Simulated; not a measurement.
`F[SiH2][CH2][GeH3]` + `C=C(C)C#CC` → `C[SiH2][CH2][GeH3]` + `C=C(F)C#CC`  (formal exchange of groups at the Si–F bond)

Isolated molecules relaxed with PBE0-D4/def2-TZVP; ΔE leaves out vibrations. CCSD(T)/CBS adds triple-zeta CCSD(T) − MP2 to the extrapolated MP2 energy (def2 sets, frozen cores). Functionals use def2-TZVPP. B3LYP here is the variant with VWN-RPA as its local correlation; programs differ in this. For Ge outer-core shells are correlated without core-valence functions, which leaves a few kJ/mol of doubt a bond. Scalar relativity is left out up to krypton. One conformer a species, not always the lowest.

```json
{"species": "`F[SiH2][CH2][GeH3]`", "B3LYP-D4 energy (Eh)": "-2508.87813"}
{"species": "`C=C(C)C#CC`", "B3LYP-D4 energy (Eh)": "-233.49110"}
{"species": "`C[SiH2][CH2][GeH3]`", "B3LYP-D4 energy (Eh)": "-2448.86949"}
{"species": "`C=C(F)C#CC`", "B3LYP-D4 energy (Eh)": "-293.43328"}
```

(1) Work out ΔE.

Largest T1 diagnostic among the species: 0.012.

## Answers

(1) ΔE = (-2448.86949) + (-293.43328) − (-2508.87813) − (-233.49110) = 0.06646 Eh = +174.5 kJ/mol. CCSD(T)/CBS gives +187.9 kJ/mol.

From PBE to PBE0 (25 % exact exchange), in def2-TZVPP and without D4, ΔE moves by +8.9 kJ/mol.

Wall-clock times of runs on species here: CCSD(T)/def2-TZVPP single point (4 runs), 7 s to 18 min each. They ran on 2 to 4 threads of AMD EPYC 7R13 or Arm Neoverse V1 (where recorded), plus one NVIDIA H100 GPU for one of the runs. Some shared hosts and GPUs; development build.
